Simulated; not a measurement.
All-electron atom: the astatine ion At2.75+ in [Xe] 4f14 5d9.25 6s2 6p3 (fractional occupations, a model configuration).

Calculated with a radial shooting solver on a logarithmic mesh with Libxc functionals: Dirac Kohn-Sham, PBE, spin-unpolarised, spherical densities, point nucleus; open shells are shared between the two j in proportion to 2j + 1.

Energy parts (eV):
| part | energy |
|---|---|
| total | -623814.89 |
| kinetic | 736865.90 |
| electron-nucleus | -1585046.57 |
| Hartree | 235645.97 |
| exchange-correlation | -11280.19 |

Orbitals (lengths in bohr, moments of r in powers of bohr; <r^-3> diverges for s and p1/2; r(90%) holds 90 % of the orbital's charge):
orbital  occ.  eigenvalue (eV)  r(90%)   <1/r>  <r^-3>
1s1/2       2        -95791.64  0.0281   107.4       -
2s1/2       2        -17376.11   0.100   26.72       -
2p1/2       2        -16707.68  0.0872   26.64       -
2p3/2       4        -14106.91  0.0995   20.80   26570
3s1/2       2        -4263.740   0.244   9.780       -
3p1/2       2        -3961.824   0.235   9.682       -
3p3/2       4        -3375.483   0.259   8.149    6370
3d3/2       4        -2885.641   0.233   8.051    1123
3d5/2       6        -2762.392   0.239   7.719   901.5
4s1/2       2        -1029.235   0.520   4.167       -
4p1/2       2        -896.8879   0.527   4.055       -
4p3/2       4        -750.4428   0.576   3.526    1601
4d3/2       4        -536.4182   0.595   3.335   259.0
4d5/2       6        -509.1165   0.610   3.219   202.8
4f5/2       6        -230.2300   0.653   2.907   46.56
4f7/2       8        -223.7305   0.661   2.863   43.97
5s1/2       2        -218.0944    1.12   1.775       -
5p1/2       2        -170.7232    1.19   1.658       -
5p3/2       4        -140.6200    1.31   1.466   326.2
5d3/2     3.7         -72.9065    1.60   1.216   39.36
5d5/2    5.55         -68.8407    1.65   1.174   30.31
6s1/2       2         -46.4979    2.60  0.7134       -
6p1/2       1         -34.4440    2.99  0.6207       -
6p3/2       2         -30.0717    3.29  0.5550   47.05

The highest occupied level is 6p3/2 at -30.072 eV. Summed over all electrons, <r^2> = 50.36 bohr^2, which gives a Langevin (diamagnetic) susceptibility term of -39.9 x 10^-6 cm^3/mol.

The calculation behind this took 0.19 s on one thread (processor not recorded).
